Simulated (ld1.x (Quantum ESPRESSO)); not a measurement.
## hafnium PAW: all-electron and pseudo phase curves

Hf (Z = 72), PAW, made with ld1.x (Quantum ESPRESSO) 7.5 (PBE, scalar-relativistic). Core [Xe] 4f14, reference 5d2 6s0 6p0 (charge +2). Waves: 6s (bound, empty): rcut 2.60, rcutus 2.95 bohr; 6s channel at -0.65 Ry: rcut 2.60, rcutus 2.95 bohr; 6p (bound, empty): rcut 2.90, rcutus 3.55 bohr; 6p channel at 1.75 Ry: rcut 2.90, rcutus 3.55 bohr; 5d (bound): rcut 1.95, rcutus 2.20 bohr; 5d channel at -0.05 Ry: rcut 1.95, rcutus 2.20 bohr. Local part: all-electron potential smoothed inside 2.30 bohr (lloc = -1). Core correction: Bessel-smoothed model core inside 1.60 bohr. Augmentation charge: BESSEL, radius 1.55 bohr.

The phase is arctan(r·u′/u) with u = r·R(r), unwrapped; energies in Ry, scanned from -3 to 5 Ry. A pole is an energy at which the radial function vanishes at the test radius. The pseudo phase is shifted by a multiple of π to meet the all-electron one at the reference energy, and phase errors are pseudo minus all-electron; the curves can meet again beyond the range given. Levels narrower than the energy grid can be missing from the lists of poles.

For each channel, where are the poles, and over which energies does the pseudopotential scatter like the atom?

```
channel  radius (bohr)  reference energy (Ry)  poles, all-electron     poles, pseudo  unbroken range about the reference energy with phases within 0.05 rad  phase error 1 Ry above the reference energy (rad)
      s           3.83                  -1.29          -0.81, 3.08       -0.81, 3.00                                                              below 4.3                                             +0.000
      p           3.83                  -0.88           0.03, 4.20  0.02, 2.23, 4.46                                                              below 2.0                                             -0.003
      d           3.83                  -1.23          -1.11, 1.61       -1.11, 1.61                                                              below 3.3                                             +0.000
```

Note: ghost state, extra bound levels that the all-electron valence spectrum of the same l lacks: s at -14.0 eV. A true bound ghost makes a file unfit for plane-wave use.

Phases in the d channel:

| E (Ry) | all-electron | pseudo |
| --- | --- | --- |
| -3.00 | 1.389 | 1.389 |
| -2.76 | 1.377 | 1.377 |
| -2.52 | 1.362 | 1.362 |
| -2.28 | 1.341 | 1.341 |
| -2.04 | 1.313 | 1.313 |
| -1.80 | 1.265 | 1.265 |
| -1.56 | 1.152 | 1.152 |
| -1.32 | 0.111 | 0.111 |
| -1.08 | -1.610 | -1.610 |
| -0.84 | -1.775 | -1.775 |
| -0.60 | -1.885 | -1.885 |
| -0.36 | -2.037 | -2.037 |
| -0.12 | -2.363 | -2.363 |
| 0.12 | -3.236 | -3.236 |
| 0.36 | -4.089 | -4.089 |
| 0.60 | -4.400 | -4.400 |
| 0.84 | -4.536 | -4.536 |
| 1.08 | -4.614 | -4.613 |
| 1.32 | -4.665 | -4.665 |
| 1.56 | -4.705 | -4.705 |
| 1.80 | -4.739 | -4.738 |
| 2.04 | -4.771 | -4.770 |
| 2.28 | -4.804 | -4.802 |
| 2.52 | -4.843 | -4.840 |
| 2.76 | -4.894 | -4.889 |
| 3.00 | -4.974 | -4.962 |
| 3.24 | -5.127 | -5.096 |
| 3.48 | -5.546 | -5.428 |
| 3.72 | -6.707 | -6.436 |
| 3.96 | -7.365 | -7.266 |
| 4.20 | -7.573 | -7.528 |
| 4.44 | -7.667 | -7.640 |
| 4.68 | -7.722 | -7.702 |
| 4.92 | -7.759 | -7.743 |

The run behind this took 0.98 s of wall time on one thread (processor not recorded).
